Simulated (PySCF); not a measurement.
Intended: C6H11N2 (SMILES CCn1cc[n+](C)c1), charge +1, singlet, at a GFN2-xTB geometry, PySCF with R2SCAN/STO-3G.

The PySCF input:
```python
from pyscf import gto, scf, dft

mol = gto.Mole()
mol.atom = '''
    C    -2.68196185    0.99122374   -0.49554019
    C    -2.09887692   -0.23485872    0.20020805
    N    -0.66386583   -0.29450999    0.01786549
    C    -0.02453510   -0.79709834   -1.07331337
    C     1.31108648   -0.61086882   -0.88318533
    N     1.46584888    0.00736899    0.32043521
    C     2.72431158    0.38045671    0.90796329
    C     0.25783260    0.19065932    0.84516364
    H    -2.27351643    1.90736159   -0.07654291
    H    -3.75875413    1.00280061   -0.35869870
    H    -2.47302271    0.96907266   -1.56192062
    H    -2.31058285   -0.20007830    1.27034659
    H    -2.53345090   -1.14580533   -0.21616344
    H    -0.54762011   -1.24869866   -1.89151947
    H     2.14080897   -0.87225024   -1.50791342
    H     3.26113630    1.05838696    0.24353508
    H     2.55709078    0.87474933    1.86214129
    H     3.34039658   -0.50519784    1.06829651
    H     0.05649261    0.65256260    1.79255739
'''
mol.basis = 'sto-3g'
mol.charge = 2
mol.verbose = 4
mol.build()

mf = dft.RKS(mol)
mf.xc = 'r2scan'
mf.kernel()
```

The log (banner, timings and long lists left out):

```
Traceback (most recent call last):
  File "input.py", line 28, in <module>
  File "site-packages/pyscf/gto/mole.py", line 2604, in build
  File "site-packages/pyscf/gto/mole.py", line 2392, in nelec
RuntimeError: Electron number 59 and spin 0 are not consistent
Note mol.spin = 2S = Nalpha - Nbeta, not 2S+1
```

Question: Find the mistake and give the fix.

Answer: The charge was typed as 2. The program stops before any SCF cycle: `RuntimeError: Electron number 59 and spin 0 are not consistent`. Mend: charge=1.
```diff
 mol.basis = 'sto-3g'
-mol.charge = 2
+mol.charge = 1
 mol.build()
```
The mended run converges to -340.16691 Eh.
